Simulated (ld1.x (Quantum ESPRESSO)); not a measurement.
PBE TM dataset for Zn (Z = 30), scalar-relativistic all-electron reference.

```json
{
  "Element": "zinc (Zn)",
  "Generator": "ld1.x (Quantum ESPRESSO) 7.5",
  "Type": "norm-conserving Troullier–Martins (Kleinman–Bylander form)",
  "Functional": "PBE",
  "Relativity": "scalar-relativistic",
  "Frozen core": "[Ne]",
  "Valence charge": "20",
  "Reference configuration": "3s2 3p6 3d10 4s1.5 4p0 (charge +0.5)",
  "Partial waves": "3s (bound): rc 0.65 bohr; 3d (bound): rc 1.05 bohr; 3p (bound): rc 0.75 bohr",
  "Local potential": "the p channel",
  "Core correction": "none"
}
```

Occupied shells without a wave of their own: 4s. They enter only through the test configuration that unscreens the potential.

All-electron outer shells of the reference configuration (PBE, scalar-relativistic, ld1.x):

| shell | level (eV) | outermost node (bohr) | outermost maximum (bohr) |
| --- | --- | --- | --- |
| 2p | -1008.58 | – | 0.15 |
| 3s | -133.85 | 0.28 | 0.59 |
| 3p | -88.02 | 0.25 | 0.59 |
| 3d | -14.74 | – | 0.57 |
| 4s | -9.84 | 0.85 | 2.04 |
| 4p | -4.24 | 0.92 | 2.75 |

Calculated quality:

* Cutoffs needed: 300 Ry and over 300 Ry (the cutoffs (Ry, on a coarse ladder) from which the occupation-weighted sum of valence levels, in a spherical-Bessel basis at the reference potential, stays within 10 and 1 mRy of its value at 400 Ry)
* Ghost test: no extra level below or beside the all-electron valence levels (s, d, p, f tested) (spherical-Bessel basis up to 400 Ry, 20 bohr box)
* Largest excitation error: -373 meV (all-electron minus pseudo) for 3s2 3p6 3d8 4s0 4p0, out of 7 test configurations

Generation and tests took about 1.6 s on one core of a shared server CPU.
